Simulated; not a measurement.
One change: `C=C(F)Br` becomes `F/C(Br)=C\[SiH3]`.

PBE0-D4/def2-TZVP geometries, multiplicity 1.

Scalar relativity is left out up to krypton.

```tsv
property	`C=C(F)Br`
HOMO energy (ωB97M-V/def2-TZVPP) / eV	-9.78
HOMO–LUMO gap (ωB97M-V/def2-TZVPP) / eV	11.78
LUMO energy (PBE0/def2-TZVPP) / eV	-0.17
HOMO–LUMO gap (B3LYP/def2-TZVPP) / eV	6.94
HOMO energy (PBE0/def2-TZVPP) / eV	-7.59
size of the dipole moment (PBE/def2-TZVPP) / D	1.10
```

Task: What does the change do to each property? (Estimate.)

Result: the program gave:
| property | `F/C(Br)=C\[SiH3]` | shift |
| --- | --- | --- |
| HOMO energy (ωB97M-V/def2-TZVPP) / eV | -9.80 | -0.02 |
| HOMO–LUMO gap (ωB97M-V/def2-TZVPP) / eV | 11.01 | -0.77 |
| LUMO energy (PBE0/def2-TZVPP) / eV | -0.85 | -0.68 |
| HOMO–LUMO gap (B3LYP/def2-TZVPP) / eV | 6.36 | -0.58 |
| HOMO energy (PBE0/def2-TZVPP) / eV | -7.65 | -0.06 |
| size of the dipole moment (PBE/def2-TZVPP) / D | 0.88 | -0.22 |

With PBE0 the HOMO falls by 0.06 eV and the LUMO falls by 0.68 eV, so the gap narrows by about 0.62 eV. PBE moves the HOMO by -0.09 eV and ωB97M-V by -0.02 eV. Dipoles are sizes alone; their direction can turn.

B3LYP here is the variant with VWN-RPA as its local correlation; programs differ in this.

Spin–orbit coupling is left out; it splits and shifts lone-pair levels of the heavy atoms by tenths of an eV.

Positive LUMOs are unbound, so they and the gaps depend on the basis.

Wall times of runs on species here (6 to 9 atoms): PBE0-D4/def2-TZVPP single point (2 runs), 2.3 to 4.6 s each on 2 to 4 threads; B97M-V/def2-TZVPP single point (2 runs), 9.5 to 13 s each on 2 to 4 threads; PBE0-D4/def2-TZVP relaxation (2 runs), 22 to 34 s each on 2 to 4 threads; PBE0-D4/def2-TZVP vibrational analysis, 2.6 min on 4 threads. The processor was Intel Xeon Platinum 8488C (where recorded). Some hosts were shared, and the program was a development build.
